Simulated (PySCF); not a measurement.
**Magnetisability: Ga(OPMe3)H3, C₃H₁₂GaOP**

Geometry (Å), atoms numbered from 1 in this order:
```xyz
18

Ga    0.693   -1.144   -2.326
O     1.016   -0.847   -0.375
P     0.112    0.037    0.440
C     0.547    1.787    0.223
C     0.305   -0.389    2.198
C    -1.631   -0.174   -0.022
H    -0.090    2.430    0.823
H     0.439    2.026   -0.835
H     1.590    1.919    0.508
H     1.355   -0.278    2.467
H    -0.307    0.257    2.821
H     0.013   -1.428    2.339
H    -1.716    0.060   -1.085
H    -1.897   -1.221    0.124
H    -2.283    0.467    0.565
H     2.089   -1.592   -2.781
H     0.220    0.279   -2.791
H    -0.455   -2.189   -2.295
```

Computed, not measured: GIAO BP86/def2-SVP magnetisability, rotational g tensor and spin-rotation constants, non-relativistic, gas phase (PySCF). Geometry: GFN2-xTB.

The calculation is non-relativistic, which matters for the atoms heavier than Zn.

Task: How diamagnetic is it, and how anisotropic?

Result: Isotropic -1472 × 10⁻³⁰ J/T², or -88.6 × 10⁻⁶ cm³/mol; principal values -1567, -1428, -1419 × 10⁻³⁰ J/T², anisotropy 144 × 10⁻³⁰ J/T² (root of half the summed squared differences of the principal values). The susceptibility is in cgs units.

Task: Split it along the inertial axes a, b, c into diamagnetic and paramagnetic parts about the centre of mass, with the quadrupole moment.

Result: 
| axis | χ (10⁻⁶ cm³/mol) | diamagnetic (10⁻⁶ cm³/mol) | paramagnetic (10⁻⁶ cm³/mol) | summed x² of all electrons (Å²) | quadrupole Θ (D Å) |
| --- | --- | --- | --- | --- | --- |
| a | -93.9 | -517.9 | 423.9 | 257.6 | +1.79 |
| b | -85.5 | -1345.5 | 1260.0 | 62.5 | +0.25 |
| c | -86.5 | -1358.2 | 1271.8 | 59.5 | -2.03 |

Anisotropies 2χaa − χbb − χcc = -15.9 and 2χbb − χaa − χcc = +9.4 × 10⁻⁶ cm³/mol. Θ is traceless in Buckingham's convention.

Task: And the rotational g tensor?

Result: 
| axis | rotational constant (GHz) | g | nuclear part | electronic part |
| --- | --- | --- | --- | --- |
| a | 3.3503 | -0.0127 | 0.6546 | -0.6673 |
| b | 0.9478 | -0.0069 | 0.5541 | -0.5611 |
| c | 0.9429 | -0.0059 | 0.5575 | -0.5633 |

Asymmetric top; isotopes 12C, 69Ga, 1H, 16O, 31P; no vibrational averaging.

Cost: the PySCF run behind this (18 atoms in its input) took 41 s of wall time on one thread of Arm Neoverse V1, with a peak memory of 0.68 GiB. The host was shared with other jobs.
